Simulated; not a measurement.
`OB(O)S` + `C[SiH](S)Cl` → `CB(O)S` + `O[SiH](S)Cl`  (redistribution)

Calculated with an electronic-structure code (gas phase, PBE0-D4/def2-TZVP geometries, no zero-point term in ΔE). CCSD(T)/CBS adds triple-zeta CCSD(T) − MP2 to the extrapolated MP2 energy (def2 sets, frozen cores). DFT in def2-TZVPP. B3LYP here is the variant with VWN-RPA as its local correlation; programs differ in this. HSE06 is defined as in plane-wave codes. One conformer a species, not always the lowest.

```tsv
level	ΔE (kJ/mol)	difference from CCSD(T)/CBS
revPBE-D4	15.4	3.1
r2SCAN-D4	13.0	0.7
HSE06-D4	16.9	4.6
BHLYP-D4	14.5	2.2
B2PLYP	12.9	0.6
PBE-QIDH	15.2	2.9
B3LYP	13.7	1.4
r2SCANh	13.5	1.2
MP2/def2-QZVPP	11.6	-0.7
HF/CBS(def2)	14.5	2.2
CCSD(T)/CBS	12.3	0
```

Largest T1 diagnostic among the species: 0.012.

At CCSD(T), def2-SVP lies +22.0 kJ/mol from the extrapolated value and def2-TZVPP +2.0 kJ/mol. Leaving LDA and LC-ωPBE aside and taking each functional with its dispersion term where it has one, the values, not all of them listed here, spread over 4.2 kJ/mol, from B97M-V to HSE06-D4.

CCSD(T)/CBS has its own doubt, a few kJ/mol and more with outer-core shells, so smaller differences from it don't rank the levels.

Wall-clock times of runs on species here (7 to 9 atoms): revPBE-D4/def2-TZVPP single point (4 runs), 1.7 to 2.7 s each; PBE0-D4/def2-TZVP vibrational analysis (4 runs), 87 s to 2.1 min each. They ran on 2 threads of Arm Neoverse V1 (where recorded). Some hosts were shared with other jobs. The program was a development build.
